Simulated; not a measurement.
Reaction (ligand exchange at the Si–C bond): `C[N]1[AlH][CH]1[SiH3]` + `N=[C](O)[GaH2]` → `O/[C]([GaH2])=N/[SiH3]` + `C[N]1[CH2][AlH]1`

Calculated with an electronic-structure code (gas phase, PBE0-D4/def2-TZVP geometries, no zero-point term in ΔE). CBS: MP2 limit from def2 TZ/QZ plus the TZ coupled-cluster correction, frozen cores. DFT in def2-TZVPP. B3LYP here is the variant with VWN-RPA as its local correlation; programs differ in this. For Ga outer-core shells are correlated without core-valence functions, which leaves a few kJ/mol of doubt a bond. Scalar relativity is left out up to krypton. Each species was taken in one conformer, which may not be the lowest.

`C[N]1[AlH][CH]1[SiH3]`:

Z-matrix (Å, degrees):
```
C
N 1 1.424
H 1 1.093 2 110.0
H 1 1.099 2 111.7 3 119.8
H 1 1.099 2 112.0 3 -120.0
Al 2 1.719 1 166.7 3 -1.0
C 2 1.517 1 120.5 3 -179.9
H 6 1.569 2 147.0 1 -0.6
Si 7 1.858 2 118.3 1 -69.2
H 7 1.098 2 113.8 1 68.8
H 9 1.494 7 109.0 2 -50.2
H 9 1.495 7 115.6 2 70.2
H 9 1.490 7 109.6 2 -168.6
```

`N=[C](O)[GaH2]`:

Z-matrix (Å, degrees):
```
C
O 1 1.348
Ga 1 1.998 2 115.1
N 1 1.268 2 118.8 3 180.0
H 2 0.972 1 106.6 3 -180.0
H 3 1.562 1 122.4 2 0.4
H 3 1.569 1 113.8 2 -179.6
H 4 1.015 1 111.6 2 179.9
```

`O/[C]([GaH2])=N/[SiH3]`:

Z-matrix (Å, degrees):
```
Si
N 1 1.714
H 1 1.482 2 113.7
H 1 1.482 2 113.7 3 127.5
H 1 1.541 2 106.7 3 -116.3
C 2 1.277 1 113.9 3 116.3
Ga 6 2.024 2 122.3 1 0.0
O 6 1.337 2 120.0 1 -180.0
H 7 1.564 6 118.0 2 -94.7
H 7 1.564 6 118.0 2 94.6
H 8 0.973 6 107.1 2 -0.0
```

`C[N]1[CH2][AlH]1`:

Z-matrix (Å, degrees):
```
C
N 1 1.423
H 1 1.093 2 110.4
H 1 1.100 2 111.7 3 120.1
H 1 1.100 2 111.7 3 -120.1
C 2 1.502 1 120.5 3 -180.0
Al 2 1.723 1 167.0 3 0.1
H 6 1.096 2 114.6 1 -64.5
H 6 1.096 2 114.6 1 64.5
H 7 1.572 2 145.6 1 -0.1
```

```json
{"level": "PBE-D4", "ΔE (kcal/mol)": "-13.1"}
{"level": "r2SCAN-D4", "ΔE (kcal/mol)": "-14.7"}
{"level": "PBE0-D4", "ΔE (kcal/mol)": "-13.6"}
{"level": "B3LYP-D4", "ΔE (kcal/mol)": "-13.5"}
{"level": "B2PLYP", "ΔE (kcal/mol)": "-13.7"}
{"level": "MP2/def2-TZVPP", "ΔE (kcal/mol)": "-14.3"}
{"level": "SCS-MP2/def2-TZVPP", "ΔE (kcal/mol)": "-13.8"}
{"level": "MP2/def2-QZVPP", "ΔE (kcal/mol)": "-14.2"}
```

(1) What does CCSD(T)/CBS give? (Estimate.)

Largest T1 diagnostic among the species: 0.015.

Answers

(1) The program gave: -13.6 kcal/mol. The listed levels differ from it by 0.5, -1.1, 0.0, 0.1, -0.1, -0.7, -0.2, -0.6 kcal/mol.

CCSD(T)/CBS has its own doubt, a few kJ/mol and more with outer-core shells, so smaller differences from it don't rank the levels.

Wall times of runs on species here (8 to 13 atoms): PBE-D4/def2-TZVPP single point (4 runs), 2.8 to 3.9 s each; PBE0-D4/def2-TZVPP single point (4 runs), 2.9 to 5 s each; r2SCAN-D4/def2-TZVPP single point (4 runs), 5.5 to 8 s each; MP2/def2-QZVPP single point (4 runs), 21 to 37 s each; PBE0-D4/def2-TZVP vibrational analysis (3 runs), 2.3 to 4.5 min each; CCSD(T)/def2-TZVPP single point (4 runs), 74 s to 4.5 min each. They ran on 2 to 4 threads of Arm Neoverse V1 or Arm Neoverse V2 (where recorded). Some hosts were shared, so the times are rough. The program was a development build.
